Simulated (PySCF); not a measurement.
PySCF input (M06-2X/6-31G* (5d)):

```python
from pyscf import gto, dft

mol = gto.M(
    atom='''
    N     0.67821943    0.21322225    0.19325834
    C    -0.46105180   -0.14494793   -0.13137652
    H    -0.64365366   -1.11460559   -0.61374944
    H    -1.33757157    0.49173741    0.04920014
    ''',
    basis='6-31g*',
    charge=0,
    spin=1,
    verbose=4,
)

mf = dft.UKS(mol, xc='m062x')
mf.grids.level = 4
mf.conv_tol = 1e-9
mf.max_cycle = 100
mf.max_memory = 1500
mf.kernel()
if not mf.converged:
    mf = mf.newton()
    mf.kernel(mf.make_rdm1())
mo, _, stable, _ = mf.stability(return_status=True)
if not stable:
    mf.kernel(mf.make_rdm1(mo, mf.mo_occ))
    stable = mf.stability(return_status=True)[2]
mf.dip_moment()
```

From the output:

```

cycle= 1 E= -93.9036749494329  delta_E= 0.0794  |g|= 0.169  |ddm|= 1.35
  alpha nocc = 8  HOMO = -0.278079659476102  LUMO = 0.0607484372231442
  beta  nocc = 7  HOMO = -0.374486902602719  LUMO = -0.0284997507302012
  HOMO = -0.278079659476  LUMO = -0.0284997507302  gap/eV = 6.79142
cycle= 2 E= -93.9034715044507  delta_E= 0.000203  |g|= 0.231  |ddm|=  0.3
  alpha nocc = 8  HOMO = -0.315914456588031  LUMO = 0.0512467030088599
  beta  nocc = 7  HOMO = -0.396826818101917  LUMO = -0.0528538165991548
  HOMO = -0.315914456588  LUMO = -0.0528538165992  gap/eV = 7.15824
cycle= 3 E= -93.9282479324333  delta_E= -0.0248  |g|= 0.0215  |ddm|= 0.18
  alpha nocc = 8  HOMO = -0.321128116596977  LUMO = 0.0530298654644676
  beta  nocc = 7  HOMO = -0.398356434296186  LUMO = -0.0416658955888289
  HOMO = -0.321128116597  LUMO = -0.0416658955888  gap/eV = 7.60455
cycle= 4 E= -93.9290378914202  delta_E= -0.00079  |g|= 0.00895  |ddm|= 0.0488
  alpha nocc = 8  HOMO = -0.322839888702274  LUMO = 0.0554729481967757
  beta  nocc = 7  HOMO = -0.395755862496957  LUMO = -0.036274734299969
  HOMO = -0.322839888702  LUMO = -0.0362747343  gap/eV = 7.79784
cycle= 5 E= -93.9292431354978  delta_E= -0.000205  |g|= 0.00402  |ddm|= 0.0239
  alpha nocc = 8  HOMO = -0.324462647189216  LUMO = 0.0545670512889971
  beta  nocc = 7  HOMO = -0.396823405384634  LUMO = -0.0365770684143985
  HOMO = -0.324462647189  LUMO = -0.0365770684144  gap/eV = 7.83377
cycle= 6 E= -93.929279978415  delta_E= -3.68e-05  |g|= 0.00197  |ddm|= 0.0085
  alpha nocc = 8  HOMO = -0.324306216016214  LUMO = 0.0552471029549575
  beta  nocc = 7  HOMO = -0.396103318539979  LUMO = -0.0359513799845987
  HOMO = -0.324306216016  LUMO = -0.0359513799846  gap/eV = 7.84653
cycle= 7 E= -93.929295299528  delta_E= -1.53e-05  |g|= 0.000712  |ddm|= 0.00675
  alpha nocc = 8  HOMO = -0.324381170779597  LUMO = 0.0553672906573359
  beta  nocc = 7  HOMO = -0.396039531167497  LUMO = -0.0359829680134891
  HOMO = -0.32438117078  LUMO = -0.0359829680135  gap/eV = 7.84771
cycle= 8 E= -93.9292977409229  delta_E= -2.44e-06  |g|= 0.000174  |ddm|= 0.00337
  alpha nocc = 8  HOMO = -0.324385209404406  LUMO = 0.0554080402913519
  beta  nocc = 7  HOMO = -0.395996061082789  LUMO = -0.0359967834737991
  HOMO = -0.324385209404  LUMO = -0.0359967834738  gap/eV = 7.84745
cycle= 9 E= -93.929297828068  delta_E= -8.71e-08  |g|= 4.47e-05  |ddm|= 0.000629
  alpha nocc = 8  HOMO = -0.324391937058465  LUMO = 0.0554045027396493
  beta  nocc = 7  HOMO = -0.395996378595191  LUMO = -0.0360099306903057
  HOMO = -0.324391937058  LUMO = -0.0360099306903  gap/eV = 7.84727
cycle= 10 E= -93.9292978312356  delta_E= -3.17e-09  |g|= 8.86e-06  |ddm|= 0.000101
  alpha nocc = 8  HOMO = -0.324391201846469  LUMO = 0.0554052895349306
  beta  nocc = 7  HOMO = -0.395996186752649  LUMO = -0.0360095964030021
  HOMO = -0.324391201846  LUMO = -0.036009596403  gap/eV = 7.84726
cycle= 11 E= -93.9292978313489  delta_E= -1.13e-10  |g|= 1.86e-06  |ddm|= 2.02e-05
  alpha nocc = 8  HOMO = -0.324391837975582  LUMO = 0.0554047328493894
  beta  nocc = 7  HOMO = -0.395996753445643  LUMO = -0.036010125850463
  HOMO = -0.324391837976  LUMO = -0.0360101258505  gap/eV = 7.84727
Extra cycle  E= -93.929297831351  delta_E= -2.1e-12  |g|= 2.13e-06  |ddm|= 3.24e-06
converged SCF energy = -93.929297831351  <S^2> = 0.76297834  2S+1 = 2.0129365
uhf_internal: lowest eigs of H = [0.27261962 0.31789819 0.32304266]
<class 'pyscf.dft.uks.UKS'> wavefunction is stable in the internal stability analysis
Dipole moment(X, Y, Z, Debye): -2.16431, -0.68042, -0.61672
```

The geometry given is a B3LYP-D3(BJ)/def2-TZVP minimum. The LUMO printed on the last alpha line (0.0554 hartree) is in fact the second empty beta level; the lowest empty alpha level lies at 0.0407 hartree.
